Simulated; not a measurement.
All-electron atom: At4+ in [Xe] 4f14 5d9 6s2 6p1 7p1 (not the ground configuration). Method: Dirac Kohn-Sham, exchange-only PBE, spin-unpolarised, spherical densities, finite nucleus; open shells fill j = l - 1/2 first; Fermi nuclear charge, rms radius 5.5391 fm; computed with a radial shooting solver on a logarithmic mesh with Libxc functionals.

Unscreened Slater integrals over Kohn-Sham orbitals (eV). Large and small components are both included. Empty in this configuration: 6p3/2.

| integral | value |
|---|---|
| F0(7p1/2,7p1/2) | 6.1461 |
| F0(7p1/2,6p1/2) | 7.4955 |
| G0(7p1/2,6p1/2) | 0.48138 |
| F0(7p1/2,6s1/2) | 7.6293 |
| G1(7p1/2,6s1/2) | 0.79789 |
| F0(7p1/2,5d5/2) | 8.0545 |
| G3(7p1/2,5d5/2) | 0.42363 |
| F0(7p1/2,6p3/2) | 7.3767 |
| G2(7p1/2,6p3/2) | 0.72587 |
| F0(6p1/2,6p1/2) | 12.408 |
| F0(6p1/2,6s1/2) | 13.048 |
| G1(6p1/2,6s1/2) | 8.9363 |
| F0(6p1/2,5d5/2) | 14.790 |
| G3(6p1/2,5d5/2) | 2.0654 |
| F0(6p1/2,6p3/2) | 11.827 |
| G2(6p1/2,6p3/2) | 6.2986 |
| F0(6s1/2,6s1/2) | 13.841 |
| F0(6s1/2,5d5/2) | 16.139 |
| G2(6s1/2,5d5/2) | 3.2917 |
| F0(6s1/2,6p3/2) | 12.344 |
| G1(6s1/2,6p3/2) | 7.5625 |
| F0(5d5/2,5d5/2) | 22.170 |
| F2(5d5/2,5d5/2) | 11.748 |
| F4(5d5/2,5d5/2) | 7.9399 |
| F0(5d5/2,6p3/2) | 13.717 |
| F2(5d5/2,6p3/2) | 4.7252 |
| G1(5d5/2,6p3/2) | 1.5735 |
| G3(5d5/2,6p3/2) | 1.4683 |
| F0(6p3/2,6p3/2) | 11.348 |
| F2(6p3/2,6p3/2) | 6.2635 |

The calculation behind this needed 0.18 s of wall time on one thread (processor not recorded).
